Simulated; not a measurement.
Results of a calculation; reference values are marked as such.
Ionisation ladder of lawrencium, from Lr XC to Lr XCII. Each ion is in the ground configuration listed by NIST, and IE = E(next ion) - E(this ion). Level of theory: scalar-relativistic Kohn-Sham, r2SCAN, spin-unpolarised, spherical densities, finite nucleus; meta-GGA in the generalised Kohn-Sham scheme; Fermi nuclear charge, rms radius 5.95 fm (estimated from 0.836 A^(1/3) + 0.57 fm) (a radial shooting solver on a logarithmic mesh with Libxc functionals).

species  configuration  E (hartree)  IE, Delta-SCF (eV)  -e(HOMO) (eV)  HOMO  <r> HOMO (bohr)  IE, NIST (eV)    kind  error (eV)
Lr XC     [Ne] 3s2 3p2  -25884.1718             13941.0        13855.4    3p            0.121          15300  theory     -1359.0
Lr XCI    [Ne] 3s2 3p1  -25371.8494             14128.1        14043.0    3p            0.120          15600  theory     -1471.9
Lr XCII       [Ne] 3s2  -24852.6500             16110.8        16026.5    3s            0.116          16000  theory      +110.8

Reference values: NIST Atomic Spectra Database (exp. = measured, semi-emp. = semi-empirical, theory = theoretical value adopted there). The ionisation energy per charge of the ion left behind rises most, in proportion, at Lr XCII ([Ne] 3s2), from 155.25 to 175.12 eV. Spin polarisation and multiplet splitting are left out, so open shells lie too high by an amount that depends on their filling. Spin-orbit splitting is averaged out at the scalar-relativistic level.

Beside tabulated values, note that spin-unpolarised runs miss the spin-polarisation part of the exchange energy of open shells, and scalar-relativistic runs lack spin-orbit coupling.

Time and hardware: 4 timed runs behind this needed 0.05 to 4 s of wall time each, on one thread (processor not recorded).
